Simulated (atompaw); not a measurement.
**americium (Am) PAW (atompaw): all-electron and pseudo phase curves**

* Element: americium (Am)
* Generator: atompaw 4.2.0.5
* Type: PAW
* Functional: PBEsol
* Relativity: scalar-relativistic
* Frozen core: [Xe] 4f14 5d10
* Valence charge: 17
* Reference configuration: 5f7 6s2 6p6 6d0 7s1 7p1
* Partial waves: 6s (bound): rc 2.30 bohr; 7s (bound): rc 3.00 bohr; 6p (bound): rc 2.65 bohr; 7p (bound): rc 3.00 bohr; 6d (bound, empty): rc 2.45 bohr; 6d channel at 1.8 Ry: rc 3.00 bohr; 5f (bound): rc 3.00 bohr; 5f channel at 0.4 Ry: rc 3.00 bohr
* Local potential: troulliermartins scheme with l = 4 at 1 Ry, radius 2.80 bohr
* Core correction: smooth core density matched at 2.05 bohr
* Augmentation charge: besselshape compensation charge, radius 2.85 bohr; PAW radius 3.00 bohr; waves and projectors: custom polynom gramschmidtortho

The phase is arctan(r·u′/u) with u = r·R(r), unwrapped; energies in Ry, scanned from -6 to 5 Ry. A pole is an energy at which the radial function vanishes at the test radius. The pseudo phase is shifted by a multiple of π to meet the all-electron one at the reference energy, and phase errors are pseudo minus all-electron; the curves can meet again beyond the range given. Levels narrower than the energy grid can be missing from the lists of poles.

Q: For each channel, where are the poles, and over which energies does the pseudopotential scatter like the atom?

A:

```csv
channel,radius (bohr),reference energy (Ry),"poles, all-electron","poles, pseudo",unbroken range about the reference energy with phases within 0.05 rad,phase error 1 Ry above the reference energy (rad)
s,3.01,-0.36,"-3.82, 2.19","-3.82, 1.88, 4.69",below 2.2,-0.011
p,3.01,-0.12,"-1.60, 4.02","-1.60, 3.27",below 1.0,-0.026
d,3.01,-0.17,0.82,0.82,below 3.2,-0.000
f,3.01,-0.31,"-0.22, 3.83","-0.22, 4.59",below 1.4,+0.001
```

Phases in the f channel:

```tsv
E (Ry)	all-electron	pseudo
-6.00	1.440	1.441
-5.76	1.437	1.438
-5.52	1.435	1.435
-5.28	1.432	1.433
-5.04	1.429	1.430
-4.80	1.426	1.427
-4.56	1.422	1.423
-4.32	1.419	1.419
-4.08	1.415	1.416
-3.84	1.410	1.411
-3.60	1.406	1.407
-3.36	1.400	1.401
-3.12	1.395	1.396
-2.88	1.388	1.389
-2.64	1.381	1.383
-2.40	1.373	1.375
-2.16	1.364	1.365
-1.92	1.353	1.355
-1.68	1.340	1.342
-1.44	1.324	1.325
-1.20	1.303	1.304
-0.96	1.272	1.273
-0.72	1.214	1.216
-0.48	1.002	1.003
-0.24	-1.522	-1.522
0.00	-1.776	-1.776
0.24	-1.858	-1.858
0.48	-1.927	-1.927
0.72	-2.010	-2.010
0.96	-2.131	-2.128
1.20	-2.333	-2.321
1.44	-2.715	-2.671
1.68	-3.349	-3.249
1.92	-3.918	-3.814
2.16	-4.229	-4.149
2.40	-4.397	-4.332
2.64	-4.499	-4.442
2.88	-4.567	-4.514
3.12	-4.616	-4.565
3.36	-4.655	-4.603
3.60	-4.686	-4.633
3.84	-4.714	-4.657
4.08	-4.739	-4.678
4.32	-4.763	-4.695
4.56	-4.787	-4.711
4.80	-4.813	-4.725
```

Timing: the atompaw run behind this took 12 s of wall time on one thread (processor not recorded). Command: `atompaw < Am.input > Am.log`.
